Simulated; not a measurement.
Se2+, configuration [Ar] 3d10 4s2 4p2. Method: Dirac Kohn-Sham, PBE, spin-unpolarised, spherical densities, finite nucleus; open shells are shared between the two j in proportion to 2j + 1; Fermi nuclear charge, rms radius 4.14 fm; computed with a radial shooting solver on a logarithmic mesh with Libxc functionals.

Unscreened Slater integrals over Kohn-Sham orbitals (cm^-1). Large and small components are both included. Empty in this configuration: 5s1/2.

integral,value
"F0(4p3/2,4p3/2)",99064
"F2(4p3/2,4p3/2)",52302
"F0(4p3/2,4p1/2)",99818
"G2(4p3/2,4p1/2)",52650
"F0(4p3/2,4s1/2)",106710
"G1(4p3/2,4s1/2)",70913
"F0(4p3/2,3d5/2)",128400
"F2(4p3/2,3d5/2)",26885
"G1(4p3/2,3d5/2)",9364.6
"G3(4p3/2,3d5/2)",8496.7
"F0(4p3/2,5s1/2)",58760
"G1(4p3/2,5s1/2)",6271.3
"F0(4p1/2,4p1/2)",100600
"F0(4p1/2,4s1/2)",107700
"G1(4p1/2,4s1/2)",72210
"F0(4p1/2,3d5/2)",130230
"G3(4p1/2,3d5/2)",8832.4
"F0(4p1/2,5s1/2)",58904
"G1(4p1/2,5s1/2)",6076.3
"F0(4s1/2,4s1/2)",116840
"F0(4s1/2,3d5/2)",148480
"G2(4s1/2,3d5/2)",13558
"F0(4s1/2,5s1/2)",60212
"G0(4s1/2,5s1/2)",3709.1
"F0(3d5/2,3d5/2)",320380
"F2(3d5/2,3d5/2)",152090
"F4(3d5/2,3d5/2)",95408
"F0(3d5/2,5s1/2)",65447
"G2(3d5/2,5s1/2)",2151.5
"F0(5s1/2,5s1/2)",47951

The calculation behind this took 0.15 s of wall time on one thread (processor not recorded).
